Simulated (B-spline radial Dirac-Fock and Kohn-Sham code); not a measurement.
**Md⁶⁺: photoemission with Cr Kα (5414.7 eV) photons**

System: the Md⁶⁺ ion, configuration [Rn] 5f9.

Level of theory: the independent-particle Dirac-Slater model, thresholds from Dirac-Fock; a B-spline atomic structure program. The asymmetry parameter β is from the dipole term alone. Kinetic energies are from the vacuum level. Open shells are spread statistically over j, without multiplet splitting.

```tsv
subshell	electrons	binding (eV)	kinetic (eV)	σ (kb)	β
3d3/2	4	4994.5	420.2	102	0.48
3d5/2	6	4721.9	692.8	137	0.83
4s	2	2132.7	3282.0	5.11	1.58
4p1/2	2	1929.0	3485.7	6.47	1.61
4p3/2	4	1531.2	3883.5	17.2	1.56
4d3/2	4	1212.3	4202.4	18.6	1.35
4d5/2	6	1142.0	4272.7	24.8	1.37
4f5/2	6	720.5	4694.2	9.23	1.06
4f7/2	8	701.5	4713.2	11.2	1.02
5s	2	576.3	4838.4	1.61	1.62
5p1/2	2	489.7	4925.0	1.91	1.70
5p3/2	4	386.8	5027.9	4.58	1.64
5d3/2	4	257.5	5157.2	4.03	1.43
5d5/2	6	241.9	5172.8	5.31	1.41
5f5/2	3.86	99.06	5315.6	0.875	1.07
5f7/2	5.14	96.44	5318.3	1.05	1.02
6s	2	154.2	5260.5	0.382	1.64
6p1/2	2	123.3	5291.4	0.405	1.72
6p3/2	4	102.0	5312.7	0.906	1.66
```

Branching ratios of the spin-orbit partners (statistical value in brackets): 3d 1.34 (1.50), 4p 2.65 (2.00), 4d 1.34 (1.50), 4f 1.22 (1.33), 5p 2.40 (2.00), 5d 1.32 (1.50), 5f 1.20 (1.33), 6p 2.24 (2.00).

Values without a named source are computed, but for edge energies of neutral atoms, which are taken from tables.
